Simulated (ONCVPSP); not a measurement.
# Logarithmic derivatives: fermium (Fm), ONCV

ONCVPSP 4.0.1 input, shortened (lines: element, Z, core and valence counts, functional; n l f; lmax; l rc ep ncon nbas qcut; lloc lpopt rc5 dvloc0; l nproj debl; icmod fcfact rcfact), PBE, scalar-relativistic:

```
  Fm 100.00   13    5        4      upf
    1    0    2.00
    2    0    2.00
    2    1    6.00
    3    0    2.00
    3    1    6.00
    3    2   10.00
    4    0    2.00
    4    1    6.00
    4    2   10.00
    4    3   14.00
    5    0    2.00
    5    1    6.00
    5    2   10.00
    5    3   11.00
    6    0    2.00
    6    1    6.00
    6    2    1.00
    7    0    2.00
    3
    0    2.10    0.00    5    9    5.00
    1    1.80    0.00    4    7    5.20
    2    3.95    0.00    4    9    4.60
    3    0.90    0.00    4    7   12.30
    4    5    0.80    6.00
    0    2    3.40
    1    1    3.70
    2    2    3.20
    3    2    0.50
    3    2.75    1.45
```

The phase is arctan(r·R′/R) of the radial function R(r), unwrapped; energies in Ha, scanned from -4 to 5 Ha. A pole is an energy at which the radial function vanishes at the test radius. The pseudo phase is shifted by a multiple of π to meet the all-electron one at the reference energy, and phase errors are pseudo minus all-electron; the curves can meet again beyond the range given. Levels narrower than the energy grid can be missing from the lists of poles.

| channel | radius (bohr) | reference energy (Ha) | poles, all-electron | poles, pseudo | unbroken range about the reference energy with phases within 0.05 rad | phase error 1 Ha above the reference energy (rad) |
| --- | --- | --- | --- | --- | --- | --- |
| s | 2.13 | -0.18 | -2.17, 3.88 | -2.17, 3.49 | below 3.8 | -0.003 |
| p | 1.82 | -1.04 | 0.35 | 0.28 | below 1.4 | -0.006 |
| d | 4.02 | -0.06 | 0.07, 1.38, 3.59 | 0.07, 1.39, 3.59 | below 4.5 | +0.002 |
| f | 0.91 | -0.36 | none | none | the whole range | +0.000 |

Note: ghosts flagged at negative energy: s at -506.0 eV, p at -323.0 eV, d at -693.5 eV, f at -504.0 eV; no localised positive-energy state flagged. A true bound ghost makes a file unfit for plane-wave use.

Phases in the d channel:

```csv
E (Ha),all-electron,pseudo
-3.98,1.474,1.474
-3.74,1.470,1.470
-3.50,1.466,1.466
-3.26,1.462,1.462
-3.02,1.458,1.458
-2.78,1.452,1.452
-2.54,1.446,1.446
-2.30,1.439,1.439
-2.06,1.430,1.430
-1.82,1.419,1.419
-1.58,1.406,1.406
-1.34,1.389,1.389
-1.10,1.365,1.365
-0.86,1.329,1.329
-0.62,1.267,1.267
-0.38,1.113,1.113
-0.14,-0.185,-0.185
0.10,-1.632,-1.632
0.34,-2.056,-2.052
0.58,-3.767,-3.750
0.82,-4.454,-4.450
1.06,-4.611,-4.609
1.30,-4.690,-4.689
1.54,-4.753,-4.752
1.78,-4.825,-4.824
2.02,-4.967,-4.965
2.26,-5.770,-5.765
2.50,-7.471,-7.471
2.74,-7.690,-7.691
2.98,-7.766,-7.766
3.22,-7.808,-7.808
3.46,-7.839,-7.839
3.70,-7.866,-7.866
3.94,-7.893,-7.895
4.18,-7.928,-7.934
4.42,-7.984,-8.006
4.66,-8.118,-8.294
4.90,-9.054,-10.549
```

Timing: the ONCVPSP run behind this took 5.2 s on one thread (processor not recorded).
